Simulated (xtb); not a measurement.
AlCl4, charge -1, singlet, at a GFN2-xTB geometry (such geometries of metal compounds can be far from the true shape).

xtb was given this input:
```
$ xtb mol.xyz --gfn 2 --chrg -1 --json

# file mol.xyz
5

Cl    -1.65839443    -0.37089430    -1.25730454
Al     0.00000000     0.00000000     0.00000000
Cl     0.00812152     2.03452580     0.57383638
Cl     1.78590719    -0.44613033    -1.03930391
Cl    -0.13563427    -1.21750117     1.72277208
```

Predict the HOMO-LUMO gap from xtb 6.7.1 with GFN2-xTB.

9.08 eV

Give the total energy at the level GFN2-xTB.

-19.814922 Ha

What partial charges in atom order does GFN2-xTB give?

Cl1 -0.36, Al2 0.42, Cl3 -0.36, Cl4 -0.36, Cl5 -0.36
